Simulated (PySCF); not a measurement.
**C₆ coefficients of unlike pairs at PBE**

Calculated with PySCF 2.14 from the dipole response of each species, C₆(A,B) = (3/π) ∫ α_A(iu) α_B(iu) du, in atomic units, from isotropic polarisabilities. For ions this is the dispersion term alone; charge-induced terms of lower order in 1/R come first.

```json
{"species": "Ca", "configuration": "[Ar] 4s2 (1S)", "basis": "def2-TZVPPD (6s5p3d)", "relativity": "none", "α (bohr³)": "159.4", "C₆ (like pair)": "2207"}
{"species": "Ra⁺", "configuration": "[Rn] 7s1 (2S)", "basis": "aug-cc-pVTZ-X2C (10s9p7d4f)", "relativity": "spin-free X2C", "α (bohr³)": "107.3", "C₆ (like pair)": "1216"}
{"species": "Te²⁺", "configuration": "[Kr] 4d10 5s2 5p2 (3P)", "basis": "aug-cc-pwCVTZ-PP with ECP28MDF (8s7p6d4f1g)", "relativity": "core potential", "α (bohr³)": "14.88", "C₆ (like pair)": "99.93"}
{"species": "Al", "configuration": "[Ne] 3s2 3p1 (2P)", "basis": "aug-cc-pCVQZ-DK (10s9p7d5f3g)", "relativity": "spin-free X2C", "α (bohr³)": "65.69", "C₆ (like pair)": "582.5"}
```

Problem. Estimate C₆ for Al with Ca.

Solution. The integral gives 1104. The combination rule 2 C_A C_B / (C_A α_B/α_A + C_B α_A/α_B) gives 1107 and the geometric mean 1134.

No spin-orbit coupling is included.

The other pairs:

```tsv
pair	C₆
Al, Te²⁺	207.9
Al, Ra⁺	833.6
Ra⁺, Ca	1612
Te²⁺, Ra⁺	300.2
Te²⁺, Ca	355.9
```
